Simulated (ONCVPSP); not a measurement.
**iron (Fe): excitation energies, all-electron against ONCV**

```
Element                 : iron (Fe)
Generator               : ONCVPSP 4.0.1
Type                    : optimised norm-conserving Vanderbilt (ONCV)
Functional              : PW91
Relativity              : scalar-relativistic
Frozen core             : [Ar]
Valence charge          : 8
Reference configuration : 3d6 4s1.75 4p0.25
Partial waves           : 4s: rc 2.60 bohr, ncon 4, nbas 8, qcut 2 1/bohr, 2 projectors, debl 0.6 Ha; 4p: rc 2.60 bohr, ncon 3, nbas 6, qcut 3.3 1/bohr, 2 projectors, debl 2.6 Ha; 3d: rc 1.50 bohr, ncon 4, nbas 9, qcut 8.9 1/bohr, 1 projector
Local potential         : polynomial inside 1.05 bohr (lpopt 5, dvloc0 0 Ha)
Core correction         : Teter function, fcfact 1.75, rcfact 1.6
```

Energies are relative to the spin-unpolarised reference configuration 3d6 4s1.75 4p0.25; without spin polarisation the order of configurations can differ from experiment. Not all tests gave a result: 1 of 4 tests not solved or not reliable.

```
valence configuration  charge  ΔE all-electron (eV)  error AE − PS (meV)
          3d6 4s2 4p0       0                -1.002                 -0.1
          3d6 4s1 4p0      +1                 7.790                 -6.0
          3d6 4s0 4p1      +1                12.866                  -24
```

Levels in the configuration 3d6 4s2 4p0:

```csv
level,all-electron (eV),pseudo (eV)
3d,-7.580,-7.568
4s,-5.348,-5.347
```

Note: ghosts flagged at negative energy: s at -56.1 eV; GHOST(+) flagged for p at 72.5 eV. A true bound ghost makes a file unfit for plane-wave use.

The ONCVPSP run behind this needed 3.1 s (wall time) on one thread (processor not recorded).
